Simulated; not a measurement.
Po, configuration [Hg] 6p4 (the NIST ground configuration).

All-electron calculation, scalar-relativistic Kohn-Sham, SCAN, spin-polarised, spherical densities, finite nucleus; open shells are filled with parallel spins first (spin-orbit coupling, left out, can overturn this in heavy ions); meta-GGA in the generalised Kohn-Sham scheme; Fermi nuclear charge, rms radius 5.5628 fm. Program: a radial shooting solver on a logarithmic mesh with Libxc functionals.

Energy parts (hartree):
total: -22188.8806
kinetic: 25240.4050
electron-nucleus: -55514.9109
Hartree: 8489.9880
exchange-correlation: -404.3627

Orbitals (lengths in bohr, moments of r in powers of bohr; r(max) is where P^2 peaks):
| orbital | occ. | eigenvalue (hartree) | r(max) | <r> |
|---|---|---|---|---|
| 1s up | 1 | -3429.416 | 0.009479 | 0.01554 |
| 1s down | 1 | -3429.415 | 0.009479 | 0.01554 |
| 2s up | 1 | -620.1175 | 0.05521 | 0.06536 |
| 2s down | 1 | -620.1170 | 0.05521 | 0.06536 |
| 2p up | 3 | -528.9688 | 0.04622 | 0.05967 |
| 2p down | 3 | -528.9678 | 0.04622 | 0.05967 |
| 3s up | 1 | -151.0161 | 0.1556 | 0.1686 |
| 3s down | 1 | -151.0154 | 0.1556 | 0.1686 |
| 3p up | 3 | -124.9316 | 0.1563 | 0.1710 |
| 3p down | 3 | -124.9307 | 0.1563 | 0.1710 |
| 3d up | 5 | -99.04003 | 0.1277 | 0.1552 |
| 3d down | 5 | -99.03902 | 0.1277 | 0.1552 |
| 4s up | 1 | -35.38009 | 0.3496 | 0.3699 |
| 4s down | 1 | -35.37906 | 0.3496 | 0.3699 |
| 4p up | 3 | -26.79799 | 0.3694 | 0.3950 |
| 4p down | 3 | -26.79705 | 0.3694 | 0.3950 |
| 4d up | 5 | -17.06481 | 0.3748 | 0.4142 |
| 4d down | 5 | -17.06349 | 0.3748 | 0.4142 |
| 4f up | 7 | -6.42331 | 0.3351 | 0.4291 |
| 4f down | 7 | -6.42126 | 0.3351 | 0.4291 |
| 5s up | 1 | -6.42074 | 0.7534 | 0.8109 |
| 5s down | 1 | -6.42002 | 0.7533 | 0.8115 |
| 5p down | 3 | -3.98402 | 0.8407 | 0.9209 |
| 5p up | 3 | -3.98313 | 0.8401 | 0.9209 |
| 5d up | 5 | -1.24410 | 0.9929 | 1.178 |
| 5d down | 5 | -1.23847 | 0.9930 | 1.172 |
| 6s up | 1 | -0.66043 | 1.794 | 2.087 |
| 6s down | 1 | -0.61280 | 1.777 | 2.048 |
| 6p up | 3 | -0.23818 | 2.279 | 2.769 |
| 6p down | 1 | -0.18394 | 2.283 | 2.827 |

The highest occupied level is 6p down at -5.005 eV. Summed over all electrons, <r^2> = 75.43 bohr^2, which gives a Langevin (diamagnetic) susceptibility term of -59.7 x 10^-6 cm^3/mol. Spin moment in Bohr magnetons: 2. The electron density at the nucleus is 3.486e+06 e/bohr^3 (large components only). The spin density at the nucleus is -15.10 e/bohr^3 (1s -0.40, 2s 0.15, 3s 0.80, 4s 1.26, 5s 4.92, 6s -21.83). For comparison, the ionisation energy in NIST's Atomic Spectra Database is 8.418 eV (measured). In exact Kohn-Sham theory the highest level is minus the ionisation energy, but local and semilocal functionals leave it too shallow, through self-interaction and a potential that decays too fast; potentials with the right tail come closer. The density falls to 0.001 e/bohr^3 at r = 4.70 bohr.

Time and hardware: the calculation behind this took 0.31 s of wall time on one thread (processor not recorded).
